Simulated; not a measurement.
The numbers below are computed, except where a source is named.
All-electron atom: No67+ in [Ar] 3d10 4s2 4p5.

Level of theory: scalar-relativistic Kohn-Sham, BLYP, spin-polarised, spherical densities, finite nucleus; open shells are filled with parallel spins first (spin-orbit coupling, left out, can overturn this in heavy ions); Fermi nuclear charge, rms radius 5.9 fm (estimated from 0.836 A^(1/3) + 0.57 fm) (a radial shooting solver on a logarithmic mesh with Libxc functionals).

Energy parts (eV):
total: -886258.20
kinetic: 1119215.07
electron-nucleus: -2134133.60
Hartree: 139478.67
exchange-correlation: -10818.35

Orbitals (lengths in bohr, moments of r in powers of bohr; r(max) is where P^2 peaks; r(90%) holds 90 % of the orbital's charge):
orbital  occ.  eigenvalue (eV)    r(max)  r(90%)
1s up       1        -154249.6  0.006633  0.0218
1s down     1        -154247.9  0.006633  0.0218
2s up       1        -33485.88   0.04082  0.0764
2s down     1        -33484.89   0.04082  0.0764
2p up       3        -27531.27   0.03609  0.0768
2p down     3        -27529.85   0.03609  0.0768
3s up       1        -11698.45    0.1157   0.183
3s down     1        -11697.01    0.1157   0.183
3p up       3        -10061.46    0.1208   0.194
3p down     3        -10059.88    0.1208   0.194
3d up       5        -8912.248   0.09890   0.182
3d down     5        -8910.765   0.09890   0.182
4s up       1        -5650.313    0.2449   0.350
4s down     1        -5644.026    0.2448   0.350
4p up       3        -5044.289    0.2612   0.375
4p down     2        -5037.844    0.2612   0.375

The highest occupied level is 4p down at -5037.8 eV. The density falls to 0.001 e/bohr^3 at r = 0.70 bohr.

The run behind this took 0.22 s of wall time on one thread (processor not recorded).
